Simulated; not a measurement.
Geometry optimisation, RKS PBE0-D4/def2-SVP.

Input file:

```yaml
crystal:
  periodic: [false, false, false]
  atoms:
    - { symbol: "N", position_ang: [3.09255, -1.42875, 0.24372] }
    - { symbol: Si, position_ang: [1.85972, -0.51196, -0.01406] }
    - { symbol: C, position_ang: [0.40046, 0.61676, -0.34375] }
    - { symbol: Si, position_ang: [-1.27023, -0.13171, 0.23617] }
    - { symbol: H, position_ang: [0.34374, 0.83516, -1.41675] }
    - { symbol: H, position_ang: [0.55928, 1.57671, 0.16163] }
    - { symbol: H, position_ang: [-2.34496, 0.81506, -0.0696] }
    - { symbol: H, position_ang: [-1.46478, -1.39781, -0.47583] }
    - { symbol: H, position_ang: [-1.17578, -0.37346, 1.67847] }
basis:
  gaussian: { orbitals: def2-SVP }
hamiltonian:
  xc: pbe0
  dispersion: d4
relax:
  f_tol: 0.015
  max_steps: 40
output:
  orbitals: {}
```

Command:

```bash
$ dft run input.yaml --threads 1 --pin off --max-ram 2048MiB --backend cpu --events-out ev --progress --plain --runs-dir out
```

**Question.** Where does it end, and by what steps?

**Answer.** The run converged. After 5 steps the energy has fallen by 0.037 eV; Si2 moved furthest, 0.05 Å.

```csv
step,energy less start (eV),largest force component (eV/Å),accepted
0,0.0000,0.769,yes
1,-0.0322,0.223,yes
2,-0.0360,0.047,yes
3,-0.0364,0.040,yes
4,-0.0368,0.035,yes
5,-0.0371,0.008,yes
```

```xyz
9
Properties=species:S:1:pos:R:3
N 3.083 -1.428 0.249
Si 1.879 -0.470 -0.036
C 0.396 0.613 -0.343
Si -1.255 -0.136 0.236
H 0.354 0.818 -1.426
H 0.573 1.571 0.174
H -2.346 0.833 -0.074
H -1.491 -1.419 -0.485
H -1.193 -0.383 1.705
```

Whether the end is a true minimum wasn't checked by a vibrational analysis.

Time of the run: 22 s on 1 thread of Arm Neoverse V2 (shared host), peak memory 0.17 GiB.
